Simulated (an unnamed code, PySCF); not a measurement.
H3ClO2SeSi (SMILES O[Si](O)(Cl)[SeH]), singlet, at a GFN2-xTB geometry. Base run: CASSCF(6,5)/STO-3G in PySCF.

The PySCF input:
```python
from pyscf import gto, scf, mcscf
import numpy

mol = gto.Mole()
mol.atom = '''
    O    -1.58170229   -1.14062528   -0.64070472
    Si   -0.72202856    0.04326500    0.03152289
    O    -1.35706208    1.45044399   -0.45168701
    Cl   -0.85520112   -0.25987859    2.00430849
    Se    1.44450479    0.03850995   -0.70613706
    H    -1.81665783   -1.11773974   -1.56559795
    H    -0.98733473    2.28909483   -0.18764048
    H     1.84776316   -1.14701676   -0.01353254
'''
mol.basis = 'sto-3g'
mol.verbose = 4
mol.build()

mf = scf.RHF(mol)
mf.kernel()
mc = mcscf.CASSCF(mf, 5, 6)
mc.fix_spin_(ss=0.0)
mc.kernel()
occ = numpy.linalg.eigvalsh(mc.fcisolver.make_rdm1(mc.ci, mc.ncas, mc.nelecas))[::-1]
ss = mc.fcisolver.spin_square(mc.ci, mc.ncas, mc.nelecas)[0]
print('natural occupations', occ.round(4), ' <S^2>', round(ss, 4))
```

Programs used: unnamed code, PySCF; a row that names a program was run with it.

Variants of this job, named by their change:

```
change                                                ΔE vs base (kcal/mol)                      natural occupations  <S^2> of the state
----------------------------------------------------  ---------------------  ---------------------------------------  ------------------
base                                                                  0.000                 2.00 1.98 1.98 0.03 0.01                0.00
code = unnamed                                                         0.009                                        -                   -
orbitals = fixed (CASCI)                                         (withheld)                 2.00 2.00 1.99 0.01 0.00                0.00
code = unnamed; correction = SC-NEVPT2, all electrons             (withheld)                                        -                   -
orbitals = fixed (CASCI); correction = SC-NEVPT2                 (withheld)                 2.00 2.00 1.99 0.01 0.00                0.00
start = MP2 natural orbitals                                          0.000                 2.00 1.98 1.98 0.03 0.01                0.00
active space = 8 electrons, 8 orbitals                               -20.29  1.99 1.98 1.98 1.97 0.03 0.02 0.02 0.01                0.00
state_average = 2 states                                               3.22                                        -                   -
solver = newton                                                       0.000                 2.00 1.98 1.98 0.03 0.01                0.00
fix_spin_ = off                                                       0.000                 2.00 1.98 1.98 0.03 0.01                0.00
active space = 6 electrons, 4 orbitals                                 9.05                      2.00 2.00 1.98 0.02                0.00
```

Q: Some entries are withheld; supply them.

A: 
- orbitals = fixed (CASCI), ΔE vs base (kcal/mol): 12.85
- code = unnamed; correction = SC-NEVPT2, all electrons, ΔE vs base (kcal/mol): -64.6
- orbitals = fixed (CASCI); correction = SC-NEVPT2, ΔE vs base (kcal/mol): -62.71

Active orbitals are taken around the Fermi level unless the row says otherwise; CASSCF can end in different local minima, and two programs can end on different orbitals. State-averaged rows give the lowest state.
